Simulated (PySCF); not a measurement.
Isomers of C7H9FO, mass 128.064 u with the commonest isotopes. Computed with PBE0/pcSseg-1 in PySCF (dipole) on a GFN2-xTB geometry, gas phase. One conformer each, none proved a minimum here; rigid rotors.

Question: Order these by radius of gyration √(Σ m r²/M), smallest first.
A. `[CH:1]#[C:2][C@@H:3]1[CH2:4][CH2:5][O:6][C@H:7]1[CH2:8][F:9]` with O6–C7–C8–F9 77°, C2–C3–C4–C5 -85°, C3–C4–C5–O6 -36°, C4–C5–O6–C7 25°, C5–O6–C7–C8 -125°
B. `[C@H]12C[C@@H]([C@H](C(=O)C1)C2)F`
C. `[CH:1]#[C:2][C:3](=[O:4])[C:5]([CH3:6])([CH3:7])[CH2:8][F:9]` with C2–C3–C5–C6 -60°, C3–C5–C8–F9 180°
D. `[CH2:1]=[CH:2]/[CH:3]=[C:4](\[CH2:5][CH3:6])[C:7](=[O:8])[F:9]` with C1–C2–C3–C4 -178°, C3–C4–C5–C6 85°, C3–C4–C7–O8 180°
E. `[CH3:1][C:2]#[C:3][C@:4]1([F:5])[CH2:6][CH2:7][O:8][CH2:9]1` with C3–C4–C6–C7 -138°, C4–C6–C7–O8 34°, C6–C7–O8–C9 -41°, C7–O8–C9–C4 31°

Answer: B (1.799 Å), A (2.030 Å), C (2.117 Å), E (2.231 Å), D (2.265 Å).

Question: Order these by rotational constant A, smallest first.
A. `[CH3:1][C:2]#[C:3][C@:4]1([F:5])[CH2:6][CH2:7][O:8][CH2:9]1` with C3–C4–C6–C7 -138°, C4–C6–C7–O8 34°, C6–C7–O8–C9 -41°, C7–O8–C9–C4 31°
B. `[CH:1]#[C:2][C:3](=[O:4])[C:5]([CH3:6])([CH3:7])[CH2:8][F:9]` with C2–C3–C5–C6 -60°, C3–C5–C8–F9 180°
C. `O=C1C[C@@H]2C[C@H](F)[C@H]1C2`
D. `[CH2:1]=[CH:2][C@@:3]1([CH3:4])[CH2:5][C@H:6]1[C:7](=[O:8])[F:9]` with C1–C2–C3–C4 2°, C5–C6–C7–O8 22°
E. `[CH2:1]=[CH:2]/[CH:3]=[C:4](\[CH2:5][CH3:6])[C:7](=[O:8])[F:9]` with C1–C2–C3–C4 -178°, C3–C4–C5–C6 85°, C3–C4–C7–O8 180°

Answer: E (2131 MHz), C (2177 MHz), D (2510 MHz), B (2900 MHz), A (3115 MHz).

Question: Order these by rotational constant C, smallest first.
A. `[CH:1]#[C:2][C@@H:3]1[CH2:4][CH2:5][O:6][C@H:7]1[CH2:8][F:9]` with O6–C7–C8–F9 77°, C2–C3–C4–C5 -85°, C3–C4–C5–O6 -36°, C4–C5–O6–C7 25°, C5–O6–C7–C8 -125°
B. `O=C1C[C@@H]2C[C@H](F)[C@H]1C2`
C. `[CH:1]#[C:2][C:3](=[O:4])[C:5]([CH3:6])([CH3:7])[CH2:8][F:9]` with C2–C3–C5–C6 -60°, C3–C5–C8–F9 180°
D. `[CH3:1][C:2]#[C:3][C@:4]1([F:5])[CH2:6][CH2:7][O:8][CH2:9]1` with C3–C4–C6–C7 -138°, C4–C6–C7–O8 34°, C6–C7–O8–C9 -41°, C7–O8–C9–C4 31°
E. `[CH2:1]=[CH:2][C@@:3]1([CH3:4])[CH2:5][C@H:6]1[C:7](=[O:8])[F:9]` with C1–C2–C3–C4 2°, C5–C6–C7–O8 22°
F. `[CH2:1]=[CH:2]/[CH:3]=[C:4](\[CH2:5][CH3:6])[C:7](=[O:8])[F:9]` with C1–C2–C3–C4 -178°, C3–C4–C5–C6 85°, C3–C4–C7–O8 180°

Answer: F (793.0 MHz), D (879.2 MHz), C (974.8 MHz), E (1008 MHz), A (1100 MHz), B (1458 MHz).

```csv
SMILES,point group,Ia (u·Å²),Ib (u·Å²),Ic (u·Å²),κ,μa (D),μb (D),μc (D)
O=C1C[C@@H]2C[C@H](F)[C@H]1C2,C1,232.15,250.13,346.53,0.56,2.99,3.18,0.65
C=C/C=C(\CC)C(=O)F,C1,237.14,439.59,637.31,-0.47,4.14,1.10,0.09
C#CC(=O)C(C)(C)CF,Cs,174.27,455.47,518.46,-0.86,1.70,2.42,0.00
C=C[C@@]1(C)C[C@H]1C(=O)F,C1,201.34,434.21,501.35,-0.79,2.79,2.41,0.06
C#C[C@@H]1CCO[C@H]1CF,C1,198.96,396.74,459.43,-0.76,0.94,0.51,0.05
CC#C[C@]1(F)CCOC1,C1,162.25,537.36,574.80,-0.95,1.39,0.78,1.07
```

Timing: 6 timed runs behind this (PBE0/pcSseg-1 NMR shielding; inputs of 18 atoms) took 27 s to 1.7 min of wall time each (median 34 s), on one thread (processor not recorded).
